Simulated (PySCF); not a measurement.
# Ionisation energy of Mt¹⁰⁴⁺ by level of theory

Mt¹⁰⁴⁺ [He] 2s2 2p1 (2P) → Mt¹⁰⁵⁺ [He] 2s2 (1S), as a difference of total energies. Calculation: PySCF 2.14, in an uncontracted even-tempered set (17 s from 110 bohr⁻², ratio 2.2; 14 p from 140 bohr⁻², ratio 2.2; 5 d from 500 bohr⁻², ratio 2.4; 5 f from 760 bohr⁻², ratio 2.4; 4 g from 1100 bohr⁻², ratio 2.4); scalar relativity by spin-free X2C-1e. Correlated levels: nothing frozen; virtual orbitals above 40 to 60 times the deepest correlated orbital energy dropped. The calculations carry no spin-orbit coupling.

```csv
method,ionisation energy (eV)
UHF,42085.3
MP2 (all electrons),42085.9
SCS-MP2 (all electrons),42085.8
CCSD (all electrons),42085.9
CCSD(T) (all electrons),42085.9
```

For this ion Breit and QED terms and the two-electron picture change, all absent here, outweigh the differences among the correlated methods.

The reference lies between the lowest fine-structure levels, while these numbers refer to the centres of the terms.

For comparison: 49400 ± 600 eV (theoretical estimate listed by NIST; NIST Atomic Spectra Database, ionization energies).
